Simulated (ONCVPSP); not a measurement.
**Transferability test, ONCV potential for Pa (Z = 91)**

- Element: Pa (Z = 91)
- Generator: ONCVPSP 4.0.1
- Type: optimised norm-conserving Vanderbilt (ONCV)
- Functional: PBEsol
- Relativity: scalar-relativistic
- Frozen core: [Xe] 4f14 5d10
- Valence charge: 13
- Reference configuration: 5f2 6s2 6p6 6d1 7s1 (charge +1)
- Partial waves: 6s+7s: rc 2.35 bohr, ncon 3, nbas 7, qcut 5.5 1/bohr, 2 projectors; 6p: rc 3.10 bohr, ncon 4, nbas 9, qcut 4.8 1/bohr, 2 projectors, debl 3.5 Ha; 6d: rc 4.00 bohr, ncon 4, nbas 8, qcut 4.7 1/bohr, 2 projectors, debl 1.3 Ha; 5f: rc 1.80 bohr, ncon 5, nbas 10, qcut 10.2 1/bohr, local
- Local potential: the f channel
- Core correction: Teter function, fcfact 4, rcfact 1.75

In the p channel the program set the typed energies aside and used -1.043, 0.050 Ha.

Energies are relative to the spin-unpolarised reference configuration 5f2 6s2 6p6 6d1 7s1; without spin polarisation the order of configurations can differ from experiment. Not all tests gave a result: 1 of 4 tests not solved or not reliable.

| valence configuration | charge | ΔE all-electron (eV) | error AE − PS (meV) |
| --- | --- | --- | --- |
| 5f2 6s2 6p6 6d1 7s2 | 0 | -6.628 | +1.3 |
| 5f2 6s2 6p6 6d1 7s0 | +2 | 11.813 | -17 |
| 5f2 6s2 6p6 6d0 7s0 | +3 | 29.666 | -98 |

Note: ghosts flagged at negative energy: s at -157.5 eV, p at -25.9 eV; GHOST(+) flagged for d at 44.6 eV. A true bound ghost makes a file unfit for plane-wave use.

Run time: the ONCVPSP run behind this took 7.1 s on one thread (processor not recorded).
